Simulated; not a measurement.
Gas-phase reaction R1 → P1, each structure at its B3LYP-D3(BJ)/def2-TZVP stationary point, reached from a drawn start; harmonic modes at that level show minima.
R1, FGe2H7O (SMILES F.[GeH3][O][GeH3]) (charge 0, multiplicity 1):
```xyz
11

O      0.107    -0.237    -0.164
Ge    -1.602    -0.362     0.399
H     -2.093    -1.709    -0.134
H     -2.377     0.828    -0.191
H     -1.594    -0.299     1.936
Ge     1.262     1.117     0.132
H      0.653     2.392    -0.474
H      2.554     0.690    -0.566
H      1.430     1.263     1.654
H      0.666    -1.477    -1.038
F      0.995    -2.207    -1.554
```
P1, FGe2H7O (SMILES [F][GeH3].[OH][GeH3]) (charge 0, multiplicity 1):
```xyz
11

Ge    -1.4929    -0.7001     1.4888
H     -0.9738    -1.6651     0.4200
H     -2.5377     0.2924     0.9767
H     -1.9262    -1.4187     2.7742
F     -0.0956     0.2691     1.9871
Ge     1.4009     0.3760    -1.6165
H      2.7339     1.1298    -1.4434
H      0.8963     0.4519    -3.0625
H      1.5627    -1.0888    -1.1596
O      0.1139     1.1702    -0.6548
H      0.3185     1.1832     0.2901
```

P less R. No zero-point or thermal terms; no spin–orbit coupling. One arrangement of each flexible species, with no search for the lowest. No counterpoise correction.

Cores are frozen in the correlated methods. In cc and def2 sets filled d and f shells under p-block atoms count as core.

Run with an electronic-structure code (Gaussian basis) for Hartree–Fock, density functionals and correlated methods. All values are computed, each at the level named.

Total energies in hartree:

| structure | PBE/def2-TZVPPD | B3LYP/def2-TZVPPD | CCSD(T)/aug-cc-pVTZ |
|---|---|---|---|
| R1 | -4332.576337 | -4333.502720 | -4330.154083 |
| P1 | -4332.577751 | -4333.505165 | -4330.155271 |

Work out the reaction energy at each level in kcal/mol (1 hartree = 627.50947 kcal/mol), and say how far PBE/def2-TZVPPD lies from CCSD(T)/aug-cc-pVTZ.


- PBE/def2-TZVPPD: (-4332.577751) − (-4332.576337) = -0.001414 hartree = -0.89 kcal/mol
- B3LYP/def2-TZVPPD: (-4333.505165) − (-4333.502720) = -0.002445 hartree = -1.53 kcal/mol
- CCSD(T)/aug-cc-pVTZ: (-4330.155271) − (-4330.154083) = -0.001188 hartree = -0.75 kcal/mol
PBE/def2-TZVPPD less CCSD(T)/aug-cc-pVTZ: -0.14 kcal/mol. CCSD(T)/aug-cc-pVTZ is the level counted from, the highest shown, and no exact or measured value.

The program is an electronic-structure code.
